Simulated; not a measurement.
A set of 12 reactions (hydrolysis), with CCSD(T)/CBS values in kJ/mol:

```csv
reaction,ΔE
`[SiH3][Si@H]1O[C@@H]1Br` + H₂O → `O[SiH3]` + `BrC1O[SiH2]1`,-76.5
`[OH][GeH2][SiH2][SiH3]` + H₂O → `O[SiH2][GeH2][OH]` + SiH₄,-66.2
`S[SiH]1[NH][GeH2]1` + H₂O → `O[SiH]1[NH][GeH2]1` + H₂S,-31.9
`[F][Hf]([F])([SH])[Cl]` + H₂O → `[OH][Hf]([F])([F])[SH]` + HCl,26.0
`CO[SiH](O)C=O` + H₂O → `O=C[SiH](O)O` + CH₃OH,4.4
`C[SiH](S)CCl` + H₂O → `C[SiH](S)CO` + HCl,42.5
`CS[SiH](N)O` + H₂O → `CS[SiH](O)O` + NH₃,-45.2
`C=CC#C[SeH]` + H₂O → `OC#C[SeH]` + `C=C`,101.5
`[NH2][Hf]([OH])([OH])[F]` + H₂O → `[NH2][Hf]([OH])([OH])[OH]` + H–F,54.8
`Cl[SiH]1C=C1` + H₂O → `O[SiH]1C=C1` + HCl,1.3
`COBCS` + H₂O → `COBO` + CH₃SH,-120.2
`N[SiH](Cl)CCl` + H₂O → `O[SiH](Cl)CCl` + NH₃,-39.1
```

Program: an electronic-structure code. Geometries: PBE0-D4/def2-TZVP. ΔE: electronic, gas phase. CCSD(T)/CBS is the MP2 limit (def2-TZVPP, def2-QZVPP) plus CCSD(T) − MP2 in def2-TZVPP, frozen cores. This one scheme is used for every species. Functionals use def2-TZVPP. B3LYP here is the variant with VWN-RPA as its local correlation; programs differ in this. def2 core potentials past Kr. For Br, Ge, Hf, Se outer-core shells are correlated without core-valence functions, which leaves a few kJ/mol of doubt a bond. Scalar relativity is left out up to krypton. One conformer a species, not always the lowest.

(1) Give the mean, mean absolute and largest difference (level minus CCSD(T)/CBS, kJ/mol) for: PBE0-D4, B3LYP-D4, ωB97M-V, B2PLYP, PBE, B3LYP, HF/def2-TZVPP, MP2/def2-TZVPP, SCS-MP2/def2-TZVPP, CCSD/def2-TZVPP, CCSD(T)/def2-TZVPP, MP2/def2-QZVPP, HF/CBS(def2), CCSD/CBS(def2). (Estimate.)

The largest T1 diagnostic in the set is 0.016, for `[OH][Hf]([F])([F])[SH]` (customary mark 0.02).

CCSD(T)/CBS is a level of theory with its own doubt, and the functionals carry their triple-zeta basis error, so these figures describe this set and don't rank the functionals.

Answers

(1) Computed: 
| level | mean | mean absolute | largest |
| --- | --- | --- | --- |
| PBE0-D4 | 1.8 | 5.6 | 14.2 |
| B3LYP-D4 | -3.7 | 4.4 | -9.6 |
| ωB97M-V | -5.1 | 5.9 | -15.8 |
| B2PLYP | -6.3 | 7.0 | -12.3 |
| PBE | 0.4 | 7.0 | 17.3 |
| B3LYP | -7.7 | 8.9 | -14.4 |
| HF/def2-TZVPP | -14.0 | 15.3 | -32.6 |
| MP2/def2-TZVPP | -2.0 | 3.1 | -9.2 |
| SCS-MP2/def2-TZVPP | -5.6 | 5.6 | -14.9 |
| CCSD/def2-TZVPP | -5.4 | 5.4 | -8.4 |
| CCSD(T)/def2-TZVPP | -3.5 | 3.5 | -7.2 |
| MP2/def2-QZVPP | 0.0 | 3.1 | 9.5 |
| HF/CBS(def2) | -14.0 | 15.5 | -34.0 |
| CCSD/CBS(def2) | -1.9 | 2.0 | -4.4 |

Wall-clock times of runs on species here (2 to 13 atoms): PBE0-D4/def2-TZVPP single point (34 runs), 0.15 to 6 s each on 2 to 4 threads; CCSD(T)/def2-QZVPP single point (9 runs), 0.75 to 87 s each on 2 to 4 threads, plus one NVIDIA H100 GPU for one of the runs; MP2/def2-QZVPP single point (25 runs), 2.7 to 35 s each on 2 to 4 threads, plus one NVIDIA H100 GPU for one of the runs; CCSD(T)/def2-TZVPP single point (34 runs), 0.25 s to 5.5 min each on 2 to 4 threads, plus one NVIDIA H100 GPU for 2 of the runs. They ran on various AMD EPYC, Arm Neoverse and Intel Xeon processors (where recorded). Some hosts and some GPUs were shared, so the times are rough. The program was a development build.
